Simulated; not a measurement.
## Two structures, one formula

The two ends of one reaction step of C2H7AlO2, singlet (PBE0-D4/def2-TZVP).

A:

```xyz
12
angstrom
Al -0.0948 1.1125 0.5057
C 0.7912 -0.5707 0.0802
C -0.0152 -1.5504 -0.7723
O -1.6635 1.5155 -0.0122
H -2.2061 0.9381 -0.5455
O 0.7236 2.2602 1.4462
H 1.7417 -0.3311 -0.4118
H 1.0834 -1.0412 1.0269
H 0.5389 -2.4720 -0.9738
H -0.9496 -1.8404 -0.2835
H -0.2826 -1.1206 -1.7418
H 0.3328 3.1001 1.6821
```

B:

| atom | x (Å) | y (Å) | z (Å) |
| --- | --- | --- | --- |
| Al1 | -0.1741 | 1.9455 | 0.3952 |
| C2 | 0.1930 | -0.2690 | -0.8456 |
| C3 | 0.1109 | -1.6268 | -0.1797 |
| O4 | -0.0109 | 3.1345 | -0.6609 |
| H5 | -0.7841 | 0.2457 | -0.8013 |
| O6 | -0.4249 | 1.0439 | 1.8001 |
| H7 | 0.4235 | -0.3018 | -1.9112 |
| H8 | 1.0180 | 0.3264 | -0.4136 |
| H9 | 1.0582 | -2.1603 | -0.2742 |
| H10 | -0.1212 | -1.5249 | 0.8808 |
| H11 | -0.6653 | -2.2373 | -0.6441 |
| H12 | -0.6232 | 1.4243 | 2.6545 |

Basis: def2-TZVPP; cores frozen in the correlated methods. B3LYP uses VWN-RPA correlation.

Problem. Which structure is lower at CCSD(T), and by how much? (An estimate is asked for; the value comes from the calculation.)

Solution. The calculation gives: A, by 53.29 kcal/mol (electronic energy, against the other). By their contacts, A is C₂H₇AlO₂ ([CH3][CH2][Al]([OH])[OH]) and B is a complex of AlHO₂ ([O][Al][OH]) + C₂H₆ (CC).

All methods give the same order:

```json
{"method": "SPW92", "E(B) − E(A) (kcal/mol)": "51.13"}
{"method": "PBE-D4", "E(B) − E(A) (kcal/mol)": "48.11"}
{"method": "BLYP-D4", "E(B) − E(A) (kcal/mol)": "46.06"}
{"method": "r2SCAN-D4", "E(B) − E(A) (kcal/mol)": "51.70"}
{"method": "B97M-V", "E(B) − E(A) (kcal/mol)": "52.80"}
{"method": "PBE0-D4", "E(B) − E(A) (kcal/mol)": "54.69"}
{"method": "B3LYP-D4", "E(B) − E(A) (kcal/mol)": "51.85"}
{"method": "r2SCAN0-D4", "E(B) − E(A) (kcal/mol)": "56.49"}
{"method": "BHLYP-D4", "E(B) − E(A) (kcal/mol)": "58.41"}
{"method": "CAM-B3LYP-D4", "E(B) − E(A) (kcal/mol)": "54.85"}
{"method": "wB97X-V", "E(B) − E(A) (kcal/mol)": "55.48"}
{"method": "wB97M-V", "E(B) − E(A) (kcal/mol)": "54.58"}
{"method": "B2PLYP", "E(B) − E(A) (kcal/mol)": "51.20"}
{"method": "PBE-QIDH", "E(B) − E(A) (kcal/mol)": "55.87"}
{"method": "RPA on PBE", "E(B) − E(A) (kcal/mol)": "50.50"}
{"method": "HF", "E(B) − E(A) (kcal/mol)": "64.42"}
{"method": "MP2", "E(B) − E(A) (kcal/mol)": "51.10"}
{"method": "CCSD", "E(B) − E(A) (kcal/mol)": "56.01"}
{"method": "CCSD(T)", "E(B) − E(A) (kcal/mol)": "53.29"}
```

T1 diagnostic: at most 0.018.

Labels in which every atom is bracketed show which atoms are joined, not bond orders.

For scale, one of the runs: CCSD(T)/def2-TZVPP, 264 basis functions, launched by `dft run in.yaml --threads 8 --pin off --events-out ev --progress --plain --max-ram 19148MiB`. The run took 120 s on 8 CPU threads of an Arm Neoverse V1 (shared host), with 6.6 GiB of host memory at its peak.
